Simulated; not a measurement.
Values are calculated unless marked as measured or tabulated.
Species: Nd3+. Configuration: [Kr] 4d10 4f3.5 5s1.5 5p6 (fractional occupations, a model configuration). Code: a radial shooting solver on a logarithmic mesh with Libxc functionals. Model: Dirac Kohn-Sham, PBE, spin-unpolarised, spherical densities, point nucleus; open shells are shared between the two j in proportion to 2j + 1.

Normalised radial functions P(r) = r R(r) (large component), r in bohr:

| r | 5p1/2 | 5p3/2 | 4f5/2 |
|---|---|---|---|
| 0.001109 | 0.0026 | 0.0006 | 0.0000 |
| 0.001681 | 0.0043 | 0.0014 | 0.0000 |
| 0.002549 | 0.0074 | 0.0031 | 0.0000 |
| 0.003864 | 0.0130 | 0.0066 | 0.0000 |
| 0.005857 | 0.0233 | 0.0140 | 0.0000 |
| 0.008878 | 0.0420 | 0.0288 | 0.0000 |
| 0.01357 | 0.0748 | 0.0570 | 0.0001 |
| 0.02057 | 0.1244 | 0.1031 | 0.0003 |
| 0.03117 | 0.1846 | 0.1646 | 0.0013 |
| 0.04726 | 0.2198 | 0.2120 | 0.0052 |
| 0.07164 | 0.1547 | 0.1725 | 0.0197 |
| 0.1086 | -0.0660 | -0.0246 | 0.0659 |
| 0.1646 | -0.3018 | -0.2750 | 0.1866 |
| 0.2515 | -0.1733 | -0.2095 | 0.4335 |
| 0.3813 | 0.3299 | 0.2705 | 0.7612 |
| 0.578 | 0.3989 | 0.4250 | 0.9881 |
| 0.8762 | -0.3379 | -0.2383 | 0.9265 |
| 1.328 | -0.9113 | -0.8682 | 0.6461 |
| 2.013 | -0.6734 | -0.7112 | 0.3301 |
| 3.052 | -0.2010 | -0.2355 | 0.1093 |
| 4.664 | -0.0187 | -0.0250 | 0.0175 |

5p1/2: eigenvalue -50.047 eV, 3 radial nodes at r = 0.0981, 0.294, 0.745 bohr, <r> = 1.60 bohr, 90 % of the charge inside 2.32 bohr. 5p3/2: eigenvalue -46.711 eV, 3 radial nodes at r = 0.104, 0.308, 0.779 bohr, <r> = 1.68 bohr, 90 % of the charge inside 2.43 bohr. 4f5/2: eigenvalue -29.681 eV, 0 radial nodes, <r> = 0.990 bohr, 90 % of the charge inside 1.70 bohr.

Time and hardware: the calculation behind this took 0.18 s on one thread (processor not recorded).
